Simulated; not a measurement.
## Cost against result

Saddle point of CH5Cl2Si (charge -1), singlet ([CH₅ClSi ([SiH3][CH2][Cl]) + Cl]⁻ → [CH₅ClSi ([SiH3][CH2][Cl]) + Cl]⁻; bonds formed: C2–Cl4; bonds broken: Cl1–C2), PBE0-D4/def2-TZVPD structure:

```
9
angstrom
Cl -1.1322 -2.1051 0.3429
C -0.2317 -0.0778 0.8188
Si 0.2631 0.0807 -0.9718
Cl 0.6471 1.9954 1.5674
H -1.1802 0.2773 1.1822
H 0.4182 -0.5262 1.5494
H 0.9467 1.3606 -1.3080
H 1.2080 -1.0109 -1.3342
H -0.9390 0.0059 -1.8466
```

Barriers are electronic and count from the start structure reached by relaxing down the imaginary mode.

Program: an electronic-structure code. Basis: as named in each row. Cores are frozen in the correlated methods. B3LYP uses VWN-RPA correlation. Extrapolation: Hartree–Fock as exp(−7.88 √X), correlation as X^−2.97.

Times are rough, for one single point on 8 threads of a shared host (AMD EPYC 9R45).

The estimate by CCSD(T) at an estimated basis limit (MP2 extrapolated from triple and quadruple zeta, plus CCSD(T) − MP2 in triple zeta) is 60.1 kJ/mol.

| method | basis | time (s) | barrier (kJ/mol) | method less estimate |
| --- | --- | --- | --- | --- |
| HF | STO-3G | under 1 | 94.2 | 34.2 |
| PBE-D4 | STO-3G | under 1 | 15.6 | -44.4 |
| SPW92 | def2-SVP | under 1 | 50.3 | -9.7 |
| PBE-D4 | def2-SVP | under 1 | 42.5 | -17.6 |
| B3LYP-D4 | 6-31G | under 1 | 7.4 | -52.6 |
| PBE0-D4 | def2-SVP | under 1 | 58.5 | -1.5 |
| SPW92 | def2-TZVPPD | under 1 | 46.9 | -13.2 |
| PBE-D4 | def2-TZVPPD | under 1 | 39.8 | -20.3 |
| CCSD(T) | def2-SVP | under 1 | 73.8 | 13.8 |
| BLYP-D4 | def2-TZVPPD | under 1 | 26.6 | -33.5 |
| wB97M-V | def2-SVP | under 1 | 69.4 | 9.3 |
| BHLYP-D4 | def2-TZVPPD | under 1 | 55.7 | -4.4 |
| PBE0-D4 | def2-TZVPPD | under 1 | 55.9 | -4.1 |
| B3LYP-D4 | def2-TZVPPD | under 1 | 41.3 | -18.7 |
| r2SCAN-D4 | def2-TZVPPD | 1 | 41.1 | -19.0 |
| CAM-B3LYP-D4 | def2-TZVPPD | 1 | 56.3 | -3.7 |
| r2SCAN0-D4 | def2-TZVPPD | 1 | 55.2 | -4.9 |
| RPA on PBE | def2-TZVPPD | 1 | 48.5 | -11.6 |
| B2PLYP | def2-TZVPPD | 2 | 48.2 | -11.9 |
| PBE-QIDH | def2-TZVPPD | 2 | 65.6 | 5.5 |
| B97M-V | def2-TZVPPD | 2 | 48.3 | -11.8 |
| wB97X-V | def2-TZVPPD | 2 | 67.3 | 7.2 |
| wB97M-V | def2-TZVPPD | 2 | 62.7 | 2.6 |
| MP2 | def2-QZVPPD | 6 | 68.5 | 8.4 |
| CCSD(T) | def2-TZVPPD | 25 | 58.4 | -1.7 |

All methods are single points on the PBE0-D4 structures.

T1 diagnostic: at most 0.017.

Labels in which every atom is bracketed show which atoms are joined, not bond orders.
